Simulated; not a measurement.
All-electron atom: Ne2+ in [He] 2s2 2p3 3p1 (not the ground configuration). Method: scalar-relativistic Kohn-Sham, r2SCAN, spin-unpolarised, spherical densities, finite nucleus; meta-GGA in the generalised Kohn-Sham scheme; Fermi nuclear charge, rms radius 3.0055 fm; computed with a radial shooting solver on a logarithmic mesh with Libxc functionals.

Local quantities along the radius. ELF = 1/(1 + alpha^2) is the electron localisation function; alpha = (tau - tau_W)/tau_unif compares the Pauli kinetic energy density with that of the uniform gas. tau is taken from the large components.

| r (bohr) | ELF | alpha |
|---|---|---|
| 0.005027 | 1.000 | 0.004037 |
| 0.006441 | 1.000 | 0.004168 |
| 0.008189 | 1.000 | 0.004351 |
| 0.01049 | 1.000 | 0.004616 |
| 0.01334 | 1.000 | 0.004977 |
| 0.01709 | 1.000 | 0.005506 |
| 0.02191 | 1.000 | 0.006280 |
| 0.02785 | 1.000 | 0.007400 |
| 0.03569 | 1.000 | 0.009209 |
| 0.04537 | 1.000 | 0.01210 |
| 0.05813 | 1.000 | 0.01739 |
| 0.0745 | 0.999 | 0.02778 |
| 0.0947 | 0.998 | 0.04964 |
| 0.1214 | 0.989 | 0.1061 |
| 0.1543 | 0.935 | 0.2629 |
| 0.1977 | 0.627 | 0.7711 |
| 0.2533 | 0.191 | 2.058 |
| 0.3221 | 0.125 | 2.642 |
| 0.4127 | 0.347 | 1.371 |
| 0.5247 | 0.706 | 0.6449 |
| 0.6723 | 0.843 | 0.4323 |
| 0.8616 | 0.844 | 0.4292 |
| 1.095 | 0.696 | 0.6614 |
| 1.404 | 0.162 | 2.276 |
| 1.784 | 0.019 | 7.126 |
| 2.286 | 0.068 | 3.712 |
| 2.93 | 0.215 | 1.911 |
| 3.725 | 0.183 | 2.114 |
| 4.773 | 0.064 | 3.817 |
| 6.068 | 0.008 | 10.89 |
| 7.776 | 0.000 | 57.54 |

On this mesh the ELF has minima near r = 0.32, 1.8 bohr, which separate the shells, and maxima near 0.76 (0.86), 3.3 (0.22).

Time and hardware: the run behind this needed 0.07 s of wall time on one thread (processor not recorded).
